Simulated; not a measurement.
Rn V, 82 electrons, occupied as [Hg] 6p2.

Calculated with a radial shooting solver on a logarithmic mesh with Libxc functionals: Dirac Kohn-Sham, PBE, spin-unpolarised, spherical densities, finite nucleus; open shells are shared between the two j in proportion to 2j + 1; Fermi nuclear charge, rms radius 5.6915 fm.

Energy parts (eV):
part                       energy
total                  -642412.36
kinetic                 760994.39
electron-nucleus      -1632994.25
Hartree                 241093.65
exchange-correlation    -11506.15

Orbitals (lengths in bohr, moments of r in powers of bohr):
| orbital | occ. | eigenvalue (eV) | <r> | <1/r> |
|---|---|---|---|---|
| 1s1/2 | 2 | -98399.76 | 0.01505 | 109.2 |
| 2s1/2 | 2 | -17938.39 | 0.06253 | 27.24 |
| 2p1/2 | 2 | -17270.42 | 0.05103 | 27.20 |
| 2p3/2 | 4 | -14519.95 | 0.06045 | 21.08 |
| 3s1/2 | 2 | -4431.930 | 0.1626 | 9.968 |
| 3p1/2 | 2 | -4126.639 | 0.1532 | 9.882 |
| 3p3/2 | 4 | -3504.564 | 0.1703 | 8.274 |
| 3d3/2 | 4 | -3005.409 | 0.1475 | 8.175 |
| 3d5/2 | 6 | -2875.153 | 0.1526 | 7.830 |
| 4s1/2 | 2 | -1089.791 | 0.3565 | 4.253 |
| 4p1/2 | 2 | -954.7950 | 0.3563 | 4.145 |
| 4p3/2 | 4 | -798.4234 | 0.3915 | 3.590 |
| 4d3/2 | 4 | -579.0882 | 0.3923 | 3.401 |
| 4d5/2 | 6 | -549.9476 | 0.4033 | 3.280 |
| 4f5/2 | 6 | -263.6712 | 0.4043 | 2.975 |
| 4f7/2 | 8 | -256.6266 | 0.4100 | 2.929 |
| 5s1/2 | 2 | -244.2693 | 0.7694 | 1.822 |
| 5p1/2 | 2 | -195.2710 | 0.8107 | 1.706 |
| 5p3/2 | 4 | -162.5170 | 0.8939 | 1.504 |
| 5d3/2 | 4 | -91.9193 | 1.047 | 1.258 |
| 5d5/2 | 6 | -87.4234 | 1.080 | 1.215 |
| 6s1/2 | 2 | -61.7465 | 1.745 | 0.7500 |
| 6p1/2 | 0.666667 | -48.5887 | 1.953 | 0.6634 |
| 6p3/2 | 1.33333 | -43.2931 | 2.144 | 0.5964 |

The highest occupied level is 6p3/2 at -43.293 eV. The density falls to 0.001 e/bohr^3 at r = 3.55 bohr. Summed over all electrons, <r^2> = 42.24 bohr^2, which gives a Langevin (diamagnetic) susceptibility term of -33.5 x 10^-6 cm^3/mol. For comparison, the ionisation energy in NIST's Atomic Spectra Database is 53 eV (theoretical). In exact Kohn-Sham theory the highest level is minus the ionisation energy, but local and semilocal functionals leave it too shallow, through self-interaction and a potential that decays too fast; potentials with the right tail come closer. The electron density at the nucleus is 3.76e+06 e/bohr^3.

Beside tabulated values, note that spin-unpolarised runs miss the spin-polarisation part of the exchange energy of open shells.

Time and hardware: the run behind this needed 0.22 s of wall time on one thread (processor not recorded).
